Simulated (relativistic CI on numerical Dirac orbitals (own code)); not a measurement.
# Level scheme of Rg LXIV

These numbers are calculated, not measured: Dirac-Coulomb-Breit CI, KLI orbitals optimised for each configuration, model QED (radiative potential, 1s self-energy scaled to tabulated hydrogen-like ionisation energies up to Z = 110 and extrapolated), unscaled Slater integrals (own radial code, finite nucleus).

CI space (outside the closed core [Ar] 3d10): 4s2 4p6 4d10 4f2, 4s2 4p6 4d9 4f3, 4s2 4p5 4d10 4f3, 4s2 4p6 4d10 4f 5s, 4s2 4p6 4d10 4f 5p, 4s2 4p6 4d10 5s2, 4s 4p6 4d10 4f3, 4s2 4p6 4d9 4f2 5s, 4s2 4p6 4d10 5s 5p, 4s2 4p6 4d10 4f 5d, 4s2 4p6 4d9 4f2 5p, 4s2 4p6 4d10 4f 5f, 4s2 4p6 4d10 4f 5g, 4s2 4p6 4d10 5p 5d, 4s2 4p5 4d10 4f2 5s, 4s2 4p6 4d10 4f 6s, 4s2 4p6 4d10 4f 6p, 4s2 4p6 4d10 4f 6d, 4s2 4p6 4d10 4f 6g, 4s 4p6 4d10 4f 5s2, 4s2 4p6 4d10 4f 7s, 4s2 4p6 4d10 5s 5d, 4s2 4p6 4d9 5s2 5d, 4s2 4p6 4d10 5p2, 4s2 4p6 4d9 5s 5p2, 4s2 4p6 4d10 5d2, 4s2 4p6 4d9 5s 5d2. Double excitations out of closed p, d and f shells are left out; levels of such configurations are missing from the list, as are those of other unlisted configurations, and high levels can miss mixing partners.

The lowest level is 4s2 4p6 4d10 4f2 3H_4, with 78 % of that term; Hund's rules for 4s2 4p6 4d10 4f2 give 3H with J = 4, in agreement.

| No. | Configuration | Term | J | E (Ry) | % | Next component (%) | Landé g | jj configuration (%) |
| --- | --- | --- | --- | --- | --- | --- | --- | --- |
| 1 | 4s2 4p6 4d10 4f2 | 3H | 4 | 0.0000 | 78 | 20 1G | 0.838 | 4f5/2^2 (100) |
| 2 | 4s2 4p6 4d10 4f2 | 3F | 2 | 0.4899 | 64 | 31 1D | 0.801 | 4f5/2^2 (99) |
| 3 | 4s2 4p6 4d10 4f2 | 3P | 0 | 1.7734 | 68 | 32 1S |  | 4f5/2^2 (99) |
| 4 | 4s2 4p6 4d10 4f2 | 3H | 5 | 3.1404 | 100 |  | 1.022 | 4f5/2 4f7/2 (100) |
| 5 | 4s2 4p6 4d10 4f2 | 1G | 4 | 3.3768 | 43 | 38 3F | 1.047 | 4f5/2 4f7/2 (100) |
| 6 | 4s2 4p6 4d10 4f2 | 3F | 3 | 3.4215 | 100 |  | 1.073 | 4f5/2 4f7/2 (100) |
| 7 | 4s2 4p6 4d10 4f2 | 1I | 6 | 3.9943 | 73 | 26 3H | 1.033 | 4f5/2 4f7/2 (98) |
| 8 | 4s2 4p6 4d10 4f2 | 3P | 2 | 4.0285 | 52 | 27 3F | 1.159 | 4f5/2 4f7/2 (99) |
| 9 | 4s2 4p6 4d10 4f2 | 3P | 1 | 4.3930 | 100 |  | 1.491 | 4f5/2 4f7/2 (100) |
| 10 | 4s2 4p6 4d10 4f2 | 3H | 6 | 6.5643 | 74 | 26 1I | 1.112 | 4f7/2^2 (98) |
| 11 | 4s2 4p6 4d10 4f2 | 3F | 4 | 6.6451 | 59 | 38 1G | 1.131 | 4f7/2^2 (100) |
| 12 | 4s2 4p6 4d10 4f2 | 1D | 2 | 7.3435 | 48 | 43 3P | 1.174 | 4f7/2^2 (99) |
| 13 | 4s2 4p6 4d10 4f2 | 1S | 0 | 8.6222 | 68 | 32 3P |  | 4f7/2^2 (99) |
| 14 | 4s2 4p6 4d9 4f3 | 3G° | 4 | 28.5083 | 22 | 22 5H° | 0.913 | 4d5/2^5 4f5/2^3 (98) |
| 15 | 4s2 4p6 4d9 4f3 | 5H° | 3 | 28.6370 | 35 | 25 3G° | 0.754 | 4d5/2^5 4f5/2^3 (94) |
| 16 | 4s2 4p6 4d9 4f3 | 5G° | 2 | 28.7222 | 63 | 31 3F° | 0.473 | 4d5/2^5 4f5/2^3 (96) |
| 17 | 4s2 4p6 4d9 4f3 | 3H° | 5 | 28.7739 | 23 | 21 3I° | 0.933 | 4d5/2^5 4f5/2^3 (97) |
| 18 | 4s2 4p6 4d9 4f3 | 3L° | 7 | 28.9697 | 34 | 21 3K° | 0.953 | 4d5/2^5 4f5/2^3 (99) |
| 19 | 4s2 4p6 4d9 4f3 | 3K° | 6 | 28.9795 | 25 | 22 3I° | 0.944 | 4d5/2^5 4f5/2^3 (99) |
| 20 | 4s2 4p6 4d9 4f3 | 3D° | 2 | 29.0832 | 29 | 18 3P° | 1.141 | 4d5/2^5 4f5/2^3 (97) |
| 21 | 4s2 4p6 4d9 4f3 | 3P° | 1 | 29.2789 | 27 | 21 5D° | 1.243 | 4d5/2^5 4f5/2^3 (96) |
| 22 | 4s2 4p6 4d9 4f3 | 3G° | 4 | 29.4499 | 27 | 18 3F° | 1.030 | 4d5/2^5 4f5/2^3 (97) |
| 23 | 4s2 4p6 4d9 4f3 | 3F° | 3 | 29.6353 | 26 | 23 3D° | 1.096 | 4d5/2^5 4f5/2^3 (97) |
| 24 | 4s2 4p6 4d9 4f3 | 5D° | 0 | 29.8911 | 48 | 46 3P° |  | 4d5/2^5 4f5/2^3 (95) |
| 25 | 4s2 4p6 4d9 4f3 | 3F° | 3 | 30.3101 | 23 | 18 5G° | 1.022 | 4d5/2^5 4f5/2^3 (95) |
| 26 | 4s2 4p6 4d9 4f3 | 3H° | 5 | 30.3666 | 25 | 18 3I° | 1.006 | 4d5/2^5 4f5/2^3 (97) |
| 27 | 4s2 4p6 4d9 4f3 | 3P° | 1 | 30.4806 | 24 | 21 5D° | 1.333 | 4d5/2^5 4f5/2^3 (94) |
| 28 | 4s2 4p6 4d9 4f3 | 3D° | 2 | 30.5928 | 22 | 16 5F° | 1.084 | 4d5/2^5 4f5/2^3 (95) |
| 29 | 4s2 4p6 4d9 4f3 | 3G° | 4 | 30.6651 | 22 | 20 3H° | 1.012 | 4d5/2^5 4f5/2^3 (97) |
| 30 | 4s2 4p6 4d9 4f3 | 5H° | 5 | 31.4625 | 39 | 16 5G° | 1.075 | 4d5/2^5 4f5/2^2 4f7/2 (98) |
| 31 | 4s2 4p6 4d9 4f3 | 3F° | 4 | 31.6791 | 22 | 15 5D° | 1.148 | 4d5/2^5 4f5/2^2 4f7/2 (98) |
| 32 | 4s2 4p6 4d9 4f3 | 5I° | 6 | 31.7257 | 38 | 21 5H° | 1.082 | 4d5/2^5 4f5/2^2 4f7/2 (97) |
| 33 | 4s2 4p6 4d9 4f3 | 5L° | 8 | 31.7269 | 46 | 29 3L° | 1.046 | 4d5/2^5 4f5/2^2 4f7/2 (99) |
| 34 | 4s2 4p6 4d9 4f3 | 5G° | 3 | 31.7468 | 24 | 18 5D° | 1.088 | 4d5/2^5 4f5/2^2 4f7/2 (98) |
| 35 | 4s2 4p6 4d9 4f3 | 3H° | 4 | 31.7863 | 37 | 33 5G° | 0.961 | 4d5/2^5 4f5/2^2 4f7/2 (96) |
| 36 | 4s2 4p6 4d9 4f3 | 5G° | 3 | 31.7989 | 32 | 18 5F° | 1.066 | 4d5/2^5 4f5/2^2 4f7/2 (97) |
| 37 | 4s2 4p6 4d9 4f3 | 5K° | 7 | 31.8338 | 41 | 17 3I° | 1.058 | 4d5/2^5 4f5/2^2 4f7/2 (99) |
| 38 | 4s2 4p6 4d9 4f3 | 3I° | 5 | 31.9912 | 31 | 24 3G° | 1.018 | 4d5/2^5 4f5/2^2 4f7/2 (99) |
| 39 | 4s2 4p6 4d9 4f3 | 5D° | 2 | 32.0977 | 32 | 22 5P° | 1.529 | 4d5/2^5 4f5/2^2 4f7/2 (96) |
| 40 | 4s2 4p6 4d9 4f3 | 3F° | 3 | 32.1339 | 31 | 19 3D° | 1.023 | 4d5/2^5 4f5/2^2 4f7/2 (96) |
| 41 | 4s2 4p6 4d9 4f3 | 3H° | 4 | 32.1529 | 27 | 22 1G° | 1.006 | 4d5/2^5 4f5/2^2 4f7/2 (97) |
| 42 | 4s2 4p6 4d9 4f3 | 3M° | 9 | 32.1594 | 35 | 22 1M° | 1.047 | 4d5/2^5 4f5/2^2 4f7/2 (98) |
| 43 | 4s2 4p6 4d9 4f3 | 3H° | 6 | 32.1964 | 30 | 28 3K° | 1.026 | 4d5/2^5 4f5/2^2 4f7/2 (99) |
| 44 | 4s2 4p6 4d9 4f3 | 5G° | 5 | 32.2046 | 30 | 19 3H° | 1.133 | 4d5/2^5 4f5/2^2 4f7/2 (96) |
| 45 | 4s2 4p6 4d9 4f3 | 3F° | 2 | 32.2610 | 27 | 14 5S° | 1.185 | 4d5/2^5 4f5/2^2 4f7/2 (98) |
| 46 | 4s2 4p6 4d9 4f3 | 3M° | 10 | 32.2945 | 38 | 29 3N° | 1.046 | 4d5/2^5 4f5/2^2 4f7/2 (99) |
| 47 | 4s2 4p6 4d9 4f3 | 3L° | 7 | 32.2973 | 33 | 32 3I° | 1.031 | 4d5/2^5 4f5/2^2 4f7/2 (99) |
| 48 | 4s2 4p6 4d9 4f3 | 3H° | 5 | 32.3140 | 27 | 25 3I° | 1.035 | 4d5/2^5 4f5/2^2 4f7/2 (97) |
| 49 | 4s2 4p6 4d9 4f3 | 3F° | 4 | 32.3294 | 26 | 23 5D° | 1.219 | 4d5/2^5 4f5/2^2 4f7/2 (97) |
| 50 | 4s2 4p6 4d9 4f3 | 5G° | 2 | 32.3682 | 29 | 27 3F° | 0.788 | 4d5/2^5 4f5/2^2 4f7/2 (94) |
| 51 | 4s2 4p6 4d9 4f3 | 3I° | 6 | 32.4085 | 31 | 26 3H° | 1.045 | 4d5/2^5 4f5/2^2 4f7/2 (97) |
| 52 | 4s2 4p6 4d9 4f3 | 3I° | 7 | 32.4341 | 40 | 32 3K° | 1.092 | 4d5/2^5 4f5/2^2 4f7/2 (96) |
| 53 | 4s2 4p6 4d9 4f3 | 3P° | 0 | 32.4463 | 46 | 36 5D° |  | 4d5/2^5 4f5/2^2 4f7/2 (95) |
| 54 | 4s2 4p6 4d9 4f3 | 3D° | 1 | 32.4530 | 32 | 31 5D° | 1.053 | 4d5/2^5 4f5/2^2 4f7/2 (98) |
| 55 | 4s2 4p6 4d9 4f3 | 3L° | 8 | 32.4964 | 35 | 35 3K° | 1.065 | 4d5/2^5 4f5/2^2 4f7/2 (98) |
| 56 | 4s2 4p6 4d9 4f3 | 1I° | 6 | 32.4983 | 26 | 21 3K° | 1.034 | 4d5/2^5 4f5/2^2 4f7/2 (98) |
| 57 | 4s2 4p6 4d9 4f3 | 3H° | 4 | 32.5352 | 29 | 27 3F° | 1.058 | 4d5/2^5 4f5/2^2 4f7/2 (99) |
| 58 | 4s2 4p6 4d9 4f3 | 3G° | 3 | 32.6013 | 22 | 19 3D° | 1.064 | 4d5/2^5 4f5/2^2 4f7/2 (98) |
| 59 | 4s2 4p6 4d9 4f3 | 3D° | 2 | 32.6749 | 31 | 20 1D° | 1.166 | 4d5/2^5 4f5/2^2 4f7/2 (98) |
| 60 | 4s2 4p6 4d9 4f3 | 3I° | 6 | 32.6995 | 24 | 22 1I° | 1.058 | 4d5/2^5 4f5/2^2 4f7/2 (97) |
| 61 | 4s2 4p6 4d9 4f3 | 3H° | 5 | 32.7710 | 30 | 21 3I° | 1.005 | 4d5/2^5 4f5/2^2 4f7/2 (96) |
| 62 | 4s2 4p6 4d9 4f3 | 3F° | 2 | 32.8323 | 40 | 19 3D° | 0.832 | 4d5/2^5 4f5/2^2 4f7/2 (99) |
| 63 | 4s2 4p6 4d9 4f3 | 1L° | 8 | 32.8713 | 34 | 23 3K° | 1.032 | 4d5/2^5 4f5/2^2 4f7/2 (97) |
| 64 | 4s2 4p6 4d9 4f3 | 3D° | 1 | 32.9252 | 48 | 23 5D° | 1.039 | 4d5/2^5 4f5/2^2 4f7/2 (99) |
| 65 | 4s2 4p6 4d9 4f3 | 3G° | 3 | 32.9792 | 38 | 15 1F° | 0.992 | 4d5/2^5 4f5/2^2 4f7/2 (97) |
| 66 | 4s2 4p6 4d9 4f3 | 3S° | 1 | 33.0167 | 25 | 19 5D° | 1.502 | 4d5/2^5 4f5/2^2 4f7/2 (95) |
| 67 | 4s2 4p6 4d9 4f3 | 3H° | 4 | 33.0278 | 29 | 21 3G° | 1.010 | 4d5/2^5 4f5/2^2 4f7/2 (97) |
| 68 | 4s2 4p6 4d9 4f3 | 5I° | 6 | 33.0376 | 37 | 28 3I° | 1.066 | 4d5/2^5 4f5/2^2 4f7/2 (98) |
| 69 | 4s2 4p6 4d9 4f3 | 5D° | 0 | 33.0819 | 57 | 26 3P° |  | 4d5/2^5 4f5/2^2 4f7/2 (98) |
| 70 | 4s2 4p6 4d9 4f3 | 5F° | 4 | 33.1456 | 20 | 18 5G° | 1.135 | 4d5/2^5 4f5/2^2 4f7/2 (96) |

Energies count from the lowest computed level; ° marks odd parity. Filled j subshells are mostly left out of the jj labels.

The mean weight of the leading LS term, summed over parents, in these 70 levels is 39 %, and that of the leading jj configuration (from the same eigenvectors) 97 %, so jj coupling describes them better and the LS labels are nominal.

At this charge energies of transitions that change n are usually good to better than 1 %, and those within a shell (Δn = 0) to a few per cent.

LS names give the leading component of a level, which can be under half, so a name can repeat, a term be missing and a line seem to break the LS rules.

The calculation behind this took 2.2 s on one thread of Intel Xeon 6975P-C (Granite Rapids). The host was shared, so the time is rough.
